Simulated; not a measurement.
Values are calculated unless marked as measured or tabulated.
Ionisation ladder of americium, from Am56+ to Am59+. Each ion is in the ground configuration listed by NIST, and IE = E(next ion) - E(this ion). Level of theory: Dirac Kohn-Sham, LDA (Slater exchange, Perdew-Wang correlation), spin-unpolarised, spherical densities, finite nucleus; open shells fill j = l - 1/2 first; Fermi nuclear charge, rms radius 5.9048 fm (a radial shooting solver on a logarithmic mesh with Libxc functionals).

| species | configuration | E (hartree) | IE, Delta-SCF (eV) | <r> HOMO (bohr) | IE, NIST (eV) | kind | error (eV) |
|---|---|---|---|---|---|---|---|
| Am56+ | [Kr] 4d3 | -28059.6275 | 3486.4 | 0.288 | 3479 | theory | +7.4 |
| Am57+ | [Kr] 4d2 | -27931.5043 | 3567.1 | 0.286 | 3563 | theory | +4.1 |
| Am58+ | [Kr] 4d1 | -27800.4140 | 3648.4 | 0.285 | 3641 | theory | +7.4 |
| Am59+ | [Kr] | -27666.3370 | 3963.1 | 0.297 | 3956 | theory | +7.1 |

Reference values: NIST Atomic Spectra Database (exp. = measured, semi-emp. = semi-empirical, theory = theoretical value adopted there). The ionisation energy per charge of the ion left behind rises most, in proportion, at Am59+ ([Kr]), from 61.838 to 66.052 eV. Spin polarisation and multiplet splitting are left out, so open shells lie too high by an amount that depends on their filling.

Beside tabulated values, note that spin-unpolarised runs miss the spin-polarisation part of the exchange energy of open shells.

Timing: 5 timed runs behind this took 0.09 to 4.2 s of wall time each (median 0.1 s), on one thread (processor not recorded).
